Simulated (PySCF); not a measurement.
Ga2(mu-H)2(F)4 (F4Ga2H2), SMILES [F][GaH][F].[F][GaH][F] (of the two monomers; the molecule is their bridged dimer), neutral, multiplicity 1.

Coordinates come from a TPSSh-D3(BJ)/def2-SVP optimisation. The isomer is the one that the SMILES or the coordinates give; other isomers of the formula were not compared.

Computed with TDDFT-M06-2X/def2-SVPD (PySCF).

Vertical excitations. Isolated molecule, no solvent. State labels are in the subgroup C2h.

Computed lowest excited states:
```tsv
state	symmetry	energy (eV)	λ (nm)	f	main pairs
S1	Bg	8.68	143	0.000	HOMO→LUMO 85 %
S2	Au	9.09	136	0.186	HOMO−1→LUMO 62 %, HOMO→LUMO+3 29 %
S3	Bu	9.23	134	0.576	HOMO→LUMO+1 57 %, HOMO→LUMO+4 10 %, HOMO−3→LUMO+1 9 %
S4	Ag	9.26	134	0.000	HOMO→LUMO+2 32 %, HOMO−1→LUMO+1 20 %, HOMO−5→LUMO+1 13 %, HOMO→LUMO+6 10 %
S5	Bu	9.57	130	0.235	HOMO→LUMO+5 25 %, HOMO−1→LUMO+2 19 %, HOMO−3→LUMO+1 15 %, HOMO→LUMO+4 12 %
S6	Bg	9.60	129	0.000	HOMO−2→LUMO+1 53 %, HOMO−4→LUMO+2 20 %, HOMO−4→LUMO+6 9 %
S7	Au	9.72	128	0.108	HOMO−4→LUMO+1 43 %, HOMO−2→LUMO+2 24 %, HOMO−2→LUMO+6 10 %
S8	Ag	9.89	125	0.000	HOMO−1→LUMO+1 39 %, HOMO→LUMO+2 29 %, HOMO−1→LUMO+4 14 %, HOMO−1→LUMO+5 11 %
S9	Bu	10.00	124	0.260	HOMO−3→LUMO+1 24 %, HOMO−2→LUMO 22 %, HOMO→LUMO+5 12 %, HOMO−5→LUMO+2 9 %
S10	Ag	10.02	124	0.000	HOMO−5→LUMO+1 30 %, HOMO−3→LUMO+2 17 %, HOMO−4→LUMO 8 %, HOMO→LUMO+6 7 %
T1	Bu	7.76	160	0	HOMO→LUMO+1 54 %, HOMO→LUMO+4 12 %, HOMO−1→LUMO+6 9 %
T2	Ag	7.92	157	0	HOMO−1→LUMO+1 40 %, HOMO→LUMO+2 15 %, HOMO→LUMO+6 15 %, HOMO−1→LUMO+4 9 %
T3	Bg	8.07	154	0	HOMO→LUMO 76 %, HOMO−1→LUMO+3 17 %
T4	Au	8.28	150	0	HOMO−1→LUMO 58 %, HOMO→LUMO+3 34 %
```
Triplets are in the Tamm–Dancoff approximation, which puts them higher than full response would, so one can lie above its singlet here.
